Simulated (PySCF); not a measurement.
A TDDFT job was run through a driver script with this input:

```
{"job": {"kind": "uv", "xc": "CAM-B3LYP", "basis": "def2-SVPD", "nstates": 8, "ntriplets": 3}, "charge": 0, "multiplicity": 1}
Si    -2.296570    -0.158557     0.164869
C     -0.457820    -0.613617     0.332679
C      0.456604     0.612537     0.325733
Si     2.296949     0.158150     0.477003
H     -2.688706     0.701268     1.284585
H     -3.106809    -1.377883     0.172172
H     -2.500236     0.565403    -1.092519
H     -0.168299    -1.280973    -0.482101
H     -0.297542    -1.175516     1.255524
H      0.172404     1.276354     1.145325
H      0.290376     1.178520    -0.593605
H      2.514708    -0.561191     1.734393
H      3.105321     1.378588     0.458541
H      2.678942    -0.703557    -0.644714
```

Method: TDDFT CAM-B3LYP/def2-SVPD, vertical, gas phase, core orbitals frozen in the response in PySCF 2.14.0, density-fitted response routines. Job line and output are in the format of a driver script around the code.

Question: What does the script print for it, SCF cycles aside?

Answer: 
```
converged SCF energy = -660.9193114977

Static polarisability (au): isotropic 80.980, principal 70.352 73.129 99.458

Singlet excitations
state   eV       nm        f      main configurations
  1   7.2311    171.5   0.00000   H->L 0.93
  2   8.0402    154.2   0.00000   H->L+2 0.62, H->L+4 0.30
  3   8.1072    152.9   0.14160   H->L+3 0.92
  4   8.3456    148.6   0.36588   H->L+1 0.88
  5   8.5107    145.7   0.00305   H->L+6 0.81
  6   8.6360    143.6   0.00003   H->L+7 0.74, H-2->L 0.09
  7   8.7563    141.6   0.06096   H->L+5 0.67, H-4->L 0.12
  8   8.7983    140.9   0.00014   H-2->L 0.59, H->L+7 0.15, H-3->L+3 0.09

Triplet excitations (Tamm-Dancoff, eV): 6.9185 7.5861 7.7651
```

The structure is a single GFN2-xTB conformer in the gas phase; no vibrational or solvent corrections.

H and L stand for HOMO and LUMO.

Time: 20 s wall. Hardware: one thread, Arm Neoverse V1, no GPU (shared host).

Shape of the structure used: `[SiH3:1][CH2:2][CH2:3][SiH3:4]`: Si1–C2–C3–Si4 -179°.
